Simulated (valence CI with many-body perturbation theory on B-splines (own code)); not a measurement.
The numbers below are computed, except where a source is named.
## From CI to CI+MBPT in Ac⁵⁵⁺

Method: valence CI with perturbative core correlation (CI+MBPT): six valence electrons over a frozen Dirac-Fock core [Ar] 3d10, a basis of 9 s, 9 p, 8 d, 6 f, 3 g, 1 h functions for each j, with the one-electron correlation potential Σ1, the two-electron term Σ2, the three-electron term Σ3, Breit, model QED; selected CI, second order for the rest, scaled by the run's own slope (own B-spline code, finite nucleus).

No measured spectrum was set against this ion. As an estimate, large intervals hold to a few tenths of a per cent, small ones and those within an open d or f shell to about a per cent. Among the levels kept, up to 630 cm⁻¹ of a level comes from second order outside the variational space, and about a tenth of that is noise between levels of different J, which matters for small intervals.

Each rung adds one term. CI alone is the Dirac-Coulomb CI over the frozen core; QED comes last and gives the full result, which names the levels. Energies are above (4s^2 4p1/2^2 4p3/2^2) J=2 on the same rung, in eV.

Levels are named by their leading jj configuration (3d3/2^4 stands for four electrons in 3d with j = 3/2), which in mixed levels can hold well under half, so a name can repeat and another be missing. Letters in brackets count levels of one name in rising energy.

```tsv
Level	CI alone	Σ1	Σ2	Σ3	Breit	QED	Full
(4s^2 4p1/2^2 4p3/2^2) J=0	11.71	+0.001	-0.116	-0.044	+0.088	-0.006	11.63
(4s^2 4p1/2^2 4p3/2 4d3/2) J=2	209.88	-0.321	-0.272	+0.060	-0.462	-0.604	208.28
(4s^2 4p1/2^2 4p3/2 4d3/2) J=0	213.71	-0.320	-0.306	+0.058	-0.330	-0.608	212.20
(4s^2 4p1/2^2 4p3/2 4d3/2) J=1	214.82	-0.318	-0.381	+0.049	-0.442	-0.611	213.12
(4s^2 4p1/2^2 4p3/2 4d3/2) J=3	215.38	-0.319	-0.304	+0.038	-0.569	-0.601	213.62
(4s^2 4p1/2 4p3/2^3) J=1	254.55	+0.430	+0.448	+0.014	-2.706	+0.165	252.90
(4s^2 4p1/2 4p3/2^3) J=2	260.36	+0.430	+0.354	-0.009	-2.776	+0.169	258.53
(4s^2 4p1/2^2 4p3/2 4d5/2) J=4	265.67	-0.153	-0.322	+0.064	-1.533	-0.473	263.25
(4s^2 4p1/2^2 4p3/2 4d5/2) J=2	270.93	-0.149	-0.559	+0.055	-1.455	-0.495	268.33
(4s^2 4p1/2^2 4p3/2 4d5/2) J=3	285.06	-0.153	-1.110	-0.020	-1.498	-0.478	281.80
(4s^2 4p1/2^2 4p3/2 4d5/2) J=1	289.96	-0.149	-0.934	-0.048	-1.358	-0.480	286.99
(4s 4p1/2^2 4p3/2^3) J=2	400.77	+0.256	+0.040	+0.079	-0.842	-2.259	398.05
(4s 4p1/2^2 4p3/2^3) J=1	417.52	+0.249	-0.372	+0.055	-0.947	-2.140	414.36
(4s^2 4p1/2^2 4d3/2^2) J=2	423.91	-0.640	-0.601	+0.111	-0.919	-1.213	420.65
(4s^2 4p1/2^2 4d3/2^2) J=0	436.03	-0.635	-0.744	+0.060	-0.775	-1.213	432.72
(4s^2 4p1/2 4p3/2^2 4d3/2) J=2 [a]	458.48	+0.108	+0.176	+0.109	-3.224	-0.428	455.22
(4s^2 4p1/2 4p3/2^2 4d3/2) J=1 [a]	458.61	+0.111	+0.144	+0.107	-3.168	-0.472	455.33
(4s^2 4p1/2 4p3/2^2 4d3/2) J=0	459.42	+0.110	+0.168	+0.110	-3.224	-0.443	456.14
(4s^2 4p1/2 4p3/2^2 4d3/2) J=3 [a]	463.78	+0.110	+0.122	+0.086	-3.365	-0.425	460.31
```

The middle columns are the shifts that each term adds.

Task: How does the ionisation energy move along the ladder, and which term matters most?

Result: CI alone 3413.3, + Σ1 3414.9, + Σ2 3415.5, + Σ3 3414.9, + Breit 3412.0, + QED 3411.6 eV. The largest step is Breit, -3.0 eV. NIST lists 3409 ± 5 eV (theoretical).

Cost: the run behind this needed 15 min on one thread of Intel Xeon at 2.3 GHz. The host was shared with other jobs, which can slow a run.
